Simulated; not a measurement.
Species: the radium ion Ra42+. Configuration: [Kr] 4d10. Calculated with a radial shooting solver on a logarithmic mesh with Libxc functionals: Dirac Kohn-Sham, relativistic LDA (MacDonald-Vosko exchange, VWN5 correlation), spin-unpolarised, spherical densities, finite nucleus; Fermi nuclear charge, rms radius 5.7211 fm.

Spin-orbit splittings of the eigenvalues, e(l+1/2) - e(l-1/2), with zeta = 2 splitting/(2l+1) and mean radii in bohr:

shell  occ.  splitting (eV)  zeta (eV)  <r> j=l-1/2  <r> j=l+1/2
2p        6            3028       2018      0.04945      0.05908
3p        6           700.0      466.7       0.1477       0.1645
3d       10           146.2      58.46       0.1422       0.1472
4p        6           213.9      142.6       0.3201       0.3472
4d       10           43.66      17.46       0.3361       0.3437

The run behind this took 0.14 s of wall time on one thread (processor not recorded).
